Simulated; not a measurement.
Compare A (`CC(Cl)[SiH2]N`) with its isomer B (`C[SiH](Cl)CN`).

Program: an electronic-structure code. Geometries: PBE0-D4/def2-TZVP. ΔE: electronic, gas phase. CBS: MP2 limit from def2 TZ/QZ plus the TZ coupled-cluster correction, frozen cores. DFT in def2-TZVPP. B3LYP here is the variant with VWN-RPA as its local correlation; programs differ in this. Each species was taken in one conformer, which may not be the lowest.

Question: Which isomer does CCSD(T)/CBS put lower? Give the gap. (Best estimate.)

Answer: Computed: B, by 73.0 kJ/mol.

Question: Give E(B) − E(A) in kJ/mol with B2PLYP, MP2/def2-TZVPP, B3LYP-D4, CCSD/def2-TZVPP, PBE-D4, r2SCAN-D4, PBE0-D4. (Best estimate.)

Answer: The calculation gave: B2PLYP -74.3, MP2/def2-TZVPP -73.5, B3LYP-D4 -73.6, CCSD/def2-TZVPP -74.1, PBE-D4 -77.4, r2SCAN-D4 -78.0, PBE0-D4 -79.6. None reverses the order clearly.

Largest T1 diagnostic: 0.010.

Wall times of runs on species here (13 atoms): PBE-D4/def2-TZVPP single point (2 runs), 2.7 to 2.8 s each; CCSD(T)/def2-TZVPP single point (2 runs), 3.6 min each. They ran on 4 threads of Arm Neoverse V2. The hosts were shared, and the program was a development build.
